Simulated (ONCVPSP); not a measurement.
## curium (Cm): variants of one ONCV potential

Base potential:

ONCVPSP 4.0.1 input, shortened (lines: element, Z, core and valence counts, functional; n l f; lmax; l rc ep ncon nbas qcut; lloc lpopt rc5 dvloc0; l nproj debl; icmod fcfact rcfact), PBE, scalar-relativistic:

```
  Cm 96.00   13    6        4      upf
    1    0    2.00
    2    0    2.00
    2    1    6.00
    3    0    2.00
    3    1    6.00
    3    2   10.00
    4    0    2.00
    4    1    6.00
    4    2   10.00
    4    3   14.00
    5    0    2.00
    5    1    6.00
    5    2   10.00
    5    3    7.00
    6    0    2.00
    6    1    6.00
    6    2    1.00
    7    0    1.50
    7    1    0.50
    3
    0    2.55    0.00    4    8    3.70
    1    2.40    0.00    4    9    5.10
    2    4.00    0.00    4    8    4.40
    3    1.10    0.00    4    9    9.00
    4    4    1.05    3.00
    0    3    0.80
    1    3    0.40
    2    2    2.20
    3    1    1.60
    3    2.00    1.75
```

Cutoffs, loose and tight: the cutoffs (Ha) at which the residual kinetic energy of the hardest occupied pseudo-wave falls to 1 and 0.1 mHa per electron. They do not see the model core or the augmentation charge, which bear on the density cutoff. Test errors are all-electron minus pseudo excitation energies from the reference, over the configurations 5f7 6s2 6p6 6d1 7s2 7p0; 5f7 6s2 6p6 6d1 7s1 7p0; 5f7 6s2 6p6 6d1 7s0 7p0; 5f8 6s2 6p6 6d1 7s0 7p0. A dash means not determined; rows that change the core or the reference have their own tests.

A true bound ghost makes a file unfit for plane-wave use even where its test errors are small: the radial tests pick states by their node count and pass the ghost by.

| change | outcome | cutoff, loose | cutoff, tight | bound ghosts | GHOST(+) flags above zero | largest test error (meV) |
| --- | --- | --- | --- | --- | --- | --- |
| base | generated | 269 Ha | 306 Ha | none | s, p | -30 |
| local potential polynomial inside 1.05 bohr (lpopt 4, dvloc0 -2.5 Ha) | generated | 269 Ha | 306 Ha | s | p | -31 |
| local potential polynomial inside 1.05 bohr (lpopt 4, dvloc0 0.5 Ha) | generated | 269 Ha | 306 Ha | s | p | -30 |
| local potential polynomial inside 1.05 bohr (lpopt 4, dvloc0 4 Ha) | generated | 269 Ha | 306 Ha | none | s, p | -30 |
| local potential polynomial inside 1.05 bohr (lpopt 4, dvloc0 6.5 Ha) | generated | 269 Ha | 306 Ha | none | s, p, d | -30 |
| local potential polynomial inside 1.05 bohr (lpopt 4, dvloc0 9 Ha) | generated | 269 Ha | 306 Ha | none | s, p, d | -30 |

Reading the sweep of the dvloc0 (base included, trends over the rows without a ghost): The loose cutoff stays near 269 Ha. The median size of the test errors (rows with all tests solved) stays near 14.3 meV. Bound ghosts are found at -2.5, 0.5 Ha.

Cost: 6 timed runs behind this took 9.7 to 10 s of wall time each (median 9.8 s), on one thread (processor not recorded).
